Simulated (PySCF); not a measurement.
## Spin-rotation constants: `C=CC1=CC[C@@]2(Cl)C[C@@H]12`, C$_{8}$H$_{9}$Cl

Geometry (Å), atoms numbered from 1 in this order:
```xyz
18

C     2.3776   -1.6049    0.0206
C     1.8940   -0.7020   -0.8260
C     0.6550    0.0198   -0.6469
C     0.0967    0.8545   -1.5353
C    -1.1759    1.4780   -1.0456
C    -1.3761    0.8237    0.3080
Cl   -2.1010    1.8104    1.5643
C    -1.5784   -0.6556    0.3369
C    -0.1993   -0.0821    0.5686
H     3.3067   -2.1137   -0.1685
H     1.8617   -1.8717    0.9267
H     2.4337   -0.4671   -1.7344
H     0.4926    1.0887   -2.5083
H    -2.0132    1.2866   -1.7210
H    -1.0707    2.5619   -0.9485
H    -2.0909   -1.0742    1.1896
H    -1.7786   -1.1608   -0.5969
H     0.2574   -0.1851    1.5402
```

Method used: GIAO B97-2/pcSseg-0 magnetisability, rotational g tensor and spin-rotation constants, non-relativistic, gas phase (PySCF). Geometry: GFN2-xTB.

Give the nuclear spin-rotation constants along the inertial axes (H = +C I·J) beside the isotropic shieldings.

Rotational constants 3.0524, 0.8751, 0.7705 GHz. A star marks the isotopologue with that one atom substituted, in its own axes.
| atom | isotope | Caa (kHz) | Cbb (kHz) | Ccc (kHz) | mean (kHz) | σ (ppm) |
| --- | --- | --- | --- | --- | --- | --- |
| Cl7 | 35Cl | 0.376 | 0.149 | 0.198 | 0.241 | 835.8 |
| H10 | 1H | 0.232 | -0.095 | -0.096 | 0.014 | 27.9 |
| H11 | 1H | -0.164 | 0.021 | -0.095 | -0.079 | 27.7 |
| H12 | 1H | -0.093 | 0.013 | -0.094 | -0.058 | 26.8 |
| H13 | 1H | -0.197 | 0.029 | -0.103 | -0.090 | 28.2 |
| H14 | 1H | -0.303 | -0.076 | -0.015 | -0.131 | 30.4 |
| H15 | 1H | -0.261 | -0.078 | -0.025 | -0.121 | 30.5 |
| H16 | 1H | -0.312 | -0.021 | -0.079 | -0.137 | 31.6 |
| H17 | 1H | -0.351 | -0.086 | -0.026 | -0.154 | 32.7 |
| H18 | 1H | -0.360 | -0.015 | -0.066 | -0.147 | 31.1 |
| C1 | 13C* | 1.305 | 0.282 | 0.097 | 0.561 | 68.1 |
| C2 | 13C* | 1.384 | 0.316 | 0.104 | 0.601 | 53.0 |
| C3 | 13C* | 1.423 | 0.336 | 0.129 | 0.629 | 39.0 |
| C4 | 13C* | 1.292 | 0.301 | 0.130 | 0.575 | 55.5 |
| C5 | 13C* | 0.510 | 0.144 | 0.153 | 0.269 | 144.6 |
| C6 | 13C* | 0.487 | 0.149 | 0.159 | 0.265 | 142.7 |
| C8 | 13C* | 0.372 | 0.111 | 0.144 | 0.209 | 165.4 |
| C9 | 13C* | 0.456 | 0.102 | 0.155 | 0.237 | 159.0 |

For the geometry as given, no vibrational averaging.

The PySCF run behind this (18 atoms in its input) took 30 s on one thread of Arm Neoverse N1, with a peak memory of 0.59 GiB. The host was shared, so the time is rough.
